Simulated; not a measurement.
trans-MnCl2(en)2 (C4H16Cl2MnN4), relaxed as a sextet with UKS PBE-D4/def2-SVP, starting from the GFN2-xTB geometry. Force threshold 0.03 eV/Å.

Start:

| atom | x (Å) | y (Å) | z (Å) |
| --- | --- | --- | --- |
| C1 | 2.775 | 1.244 | -1.098 |
| C2 | 3.053 | 0.962 | 0.380 |
| C3 | -3.016 | -0.607 | 0.959 |
| C4 | -2.813 | -1.585 | -0.201 |
| Cl5 | 0.842 | -2.085 | 0.477 |
| Cl6 | -0.840 | 2.052 | -0.579 |
| Mn7 | 0.002 | -0.010 | -0.022 |
| N8 | 1.855 | 0.247 | -1.648 |
| N9 | 1.837 | 1.145 | 1.176 |
| N10 | -1.759 | -0.394 | 1.678 |
| N11 | -1.931 | -1.005 | -1.214 |
| H12 | 2.308 | -0.666 | -1.679 |
| H13 | 1.579 | 0.507 | -2.591 |
| H14 | 3.732 | 1.264 | -1.640 |
| H15 | 2.297 | 2.224 | -1.193 |
| H16 | 3.370 | -0.078 | 0.494 |
| H17 | 3.867 | 1.620 | 0.719 |
| H18 | 1.565 | 2.127 | 1.173 |
| H19 | 2.001 | 0.853 | 2.136 |
| H20 | -1.475 | -1.255 | 2.144 |
| H21 | -1.876 | 0.335 | 2.377 |
| H22 | -3.804 | -1.001 | 1.619 |
| H23 | -3.340 | 0.359 | 0.562 |
| H24 | -2.335 | -2.494 | 0.175 |
| H25 | -3.798 | -1.850 | -0.616 |
| H26 | -2.390 | -0.212 | -1.663 |
| H27 | -1.707 | -1.698 | -1.923 |

```csv
step,energy (eV),largest force component (eV/Å),SCF passes
1,-66691.5279,0.675,38
2,-66691.7910,0.526,21
3,-66691.8446,0.299,21
4,-66691.8600,0.067,20
5,-66691.8620,0.021,20
6,-66691.8645,0.032,18
7 (rejected),-66691.8641,0.109,18
8,-66691.8664,0.022,19
9,-66691.8670,0.043,19
10,-66691.8674,0.026,21
```

Force components are those of the run's own axes.

End:

```csv
atom,x (Å),y (Å),z (Å)
C1,2.656,1.107,-1.103
C2,2.889,0.989,0.406
C3,-2.851,-0.621,0.987
C4,-2.695,-1.471,-0.278
Cl5,0.906,-2.203,0.547
Cl6,-0.905,2.197,-0.566
Mn7,0.000,-0.003,-0.009
N8,1.705,0.086,-1.557
N9,1.628,1.163,1.135
N10,-1.552,-0.432,1.642
N11,-1.780,-0.820,-1.224
H12,2.073,-0.872,-1.440
H13,1.447,0.229,-2.541
H14,3.643,1.060,-1.621
H15,2.204,2.098,-1.327
H16,3.263,-0.031,0.640
H17,3.681,1.716,0.703
H18,1.236,2.112,1.020
H19,1.745,0.966,2.136
H20,-1.155,-1.320,1.989
H21,-1.620,0.234,2.420
H22,-3.618,-1.096,1.643
H23,-3.225,0.387,0.706
H24,-2.243,-2.450,-0.008
H25,-3.707,-1.671,-0.701
H26,-2.153,0.077,-1.574
H27,-1.572,-1.432,-2.021
```

By distances, no bond broke or formed. The bond that changes most is Mn7–N8, from 2.48 to 2.30 Å (atoms count from 1).

The force fell under the threshold at step 5, but the optimiser went on and released 0.005 eV more. No frequencies were taken in this run, so the end may be a saddle point.

Hardware: 2 threads of AMD EPYC 7R13 on a shared host and a share (18 GiB) of an NVIDIA H100 80GB HBM3. Wall time 46 s, peak host memory 0.94 GiB.
